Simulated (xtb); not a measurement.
xtb input (GFN2-xTB):

```bash
xtb mol.xyz --gfn 2 --ohess tight --chrg -1 --uhf 0
```
mol.xyz:
```
9

O     -2.24519310     1.61747921    -0.73307320
C     -1.05984014     0.89669588    -0.38917171
C      0.17554893     1.70100700    -0.22337536
C      1.22009885     0.93845053     0.11806519
Se     0.67057497    -1.00237811     0.32140294
C     -1.00549546    -0.40362724    -0.19082054
H     -1.90350978     2.51348059    -0.81944235
H      2.25078407     1.16197202     0.27422593
H     -1.87597150    -1.11322559    -0.20793255
```

End of the output:

```
optimized geometry written to: xtbopt.xyz

           -------------------------------------------------
          | TOTAL ENERGY              -17.480997409215 Eh   |
          | TOTAL ENTHALPY            -17.420038380395 Eh   |
          | TOTAL FREE ENERGY         -17.460498819904 Eh   |
          | GRADIENT NORM               0.000196581007 Eh/α |
          | HOMO-LUMO GAP               2.715159302123 eV   |
           -------------------------------------------------

------------------------------------------------------------------------
------------------------------------------------------------------------
 total:
 SCF:
 ANC optimizer:
 analytical hessian:
```

It need not be the lowest isomer of its formula. Whether it binds its extra electron was not tested at this geometry.
